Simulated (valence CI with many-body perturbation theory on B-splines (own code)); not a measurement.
Cf25+ in three bases

Computed by relativistic CI+MBPT: five valence electrons over a frozen Dirac-Fock core [Xe] 4f14, a basis of 7 s, 7 p, 8 d, 6 f, 4 g, 1 h functions for each j, with the one-electron correlation potential Σ1 (screened to all orders), the two-electron term Σ2, the three-electron term Σ3, Breit, model QED; selected single and double excitations, second order for the rest, scaled by the run's own slope (own B-spline code, finite nucleus).

No measured spectrum was set against this ion. As an estimate, terms of the open shell hold to 2 to 4 % of their energy, and close levels can change places. Among the levels kept, up to 320 cm⁻¹ of a level comes from second order outside the variational space, and about a tenth of that is noise between levels of different J, which matters for small intervals. Only levels of the ground parity were solved; by the run's estimate the other parity begins above the list, which can be wrong where configurations are misplaced.

The reference run has the lowest level (5d3/2^4 5d5/2) J=5/2 and an ionisation energy of 695.609 eV. Its largest variational space holds 20000 state functions.

Levels are named by their leading jj configuration (3d3/2^4 stands for four electrons in 3d with j = 3/2), which in mixed levels can hold well under half, so a name can repeat and another be missing. Letters in brackets count levels of one name in rising energy.

Changed runs:
A. basis 6 s, 6 p, 5 d, 5 f, 1 g
B. basis 5 s, 5 p, 4 d, 4 f

Excitation energies of the reference run in cm⁻¹, and shifts in cm⁻¹:

| Level | Reference | A | B |
| --- | --- | --- | --- |
| (5d3/2^3 5d5/2^2) J=5/2 [a] | 101774 | -285 | -674 |
| (5d3/2^3 5d5/2^2) J=7/2 [a] | 125511 | -93 | +361 |
| (5d3/2^3 5d5/2^2) J=3/2 [a] | 128307 | -75 | +282 |
| (5d3/2^3 5d5/2^2) J=11/2 | 131364 | -2.7 | +399 |
| (5d3/2^3 5d5/2^2) J=9/2 | 139311 | -36 | +788 |
| (5d3/2^3 5d5/2^2) J=5/2 [b] | 145272 | -62 | +1016 |
| (5d3/2^3 5d5/2^2) J=1/2 | 151068 | -16 | +1029 |
| (5d3/2^3 5d5/2^2) J=7/2 [b] | 154244 | +53 | +1327 |
| (5d3/2^3 5d5/2^2) J=3/2 [b] | 185958 | +168 | +1677 |
| (5d3/2^2 5d5/2^3) J=5/2 [a] | 226165 | -289 | -465 |
| (5d3/2^2 5d5/2^3) J=7/2 [a] | 242881 | -228 | +216 |
| (5d3/2^2 5d5/2^3) J=11/2 | 246871 | -136 | +213 |
| Ionisation energy (eV) | 695.609 | -0.080 | -0.223 |

Run times: 3 timed runs behind this took 70 s to 3.4 min of wall time each, on one thread of Arm Neoverse V1. The hosts were shared with other jobs, which can slow a run.
